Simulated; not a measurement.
Species: Po40+. Configuration: [Kr] 4d8.

Method: scalar-relativistic Kohn-Sham, BLYP, spin-polarised, spherical densities, finite nucleus; open shells are filled with parallel spins first (spin-orbit coupling, left out, can overturn this in heavy ions); Fermi nuclear charge, rms radius 5.5628 fm; computed with a radial shooting solver on a logarithmic mesh with Libxc functionals.

Energy parts (eV):
total: -577272.34
kinetic: 660247.74
electron-nucleus: -1364130.35
Hartree: 135664.18
exchange-correlation: -9053.90

Orbitals (lengths in bohr, moments of r in powers of bohr; <r^-3> diverges for s and p1/2; r(max) is where P^2 peaks; r(90%) holds 90 % of the orbital's charge):
orbital  occ.  eigenvalue (eV)       <r^4>  <r^-3>  r(90%)    r(max)
1s up       1        -94961.23   3.136e-07       -  0.0285  0.009481
1s down     1        -94961.19   3.136e-07       -  0.0285  0.009481
2s up       1        -18575.05  0.00004478       -   0.102   0.05526
2s down     1        -18572.58  0.00004478       -   0.102   0.05526
2p up       3        -16107.71  0.00003775   32560  0.0974   0.04623
2p down     3        -16105.65  0.00003775   32570  0.0974   0.04622
3s up       1        -5808.890    0.001547       -   0.246    0.1555
3s down     1        -5807.686    0.001545       -   0.246    0.1555
3p up       3        -5103.914    0.001724    7762   0.253    0.1559
3p down     3        -5102.579    0.001721    7762   0.253    0.1559
3d up       5        -4415.535    0.001301   926.7   0.237    0.1270
3d down     5        -4413.500    0.001299   926.5   0.237    0.1270
4s up       1        -2500.199     0.02503       -   0.489    0.3362
4s down     1        -2494.627     0.02506       -   0.489    0.3361
4p up       3        -2247.050     0.03040    2392   0.515    0.3506
4p down     3        -2241.576     0.03046    2390   0.515    0.3506
4d up       5        -1977.472     0.03249   276.2   0.526    0.3465
4d down     3        -1971.986     0.03258   276.1   0.526    0.3465

The highest occupied level is 4d down at -1972.0 eV. Spin moment in Bohr magnetons: 2.

The calculation behind this needed 0.2 s (wall time) on one thread (processor not recorded).
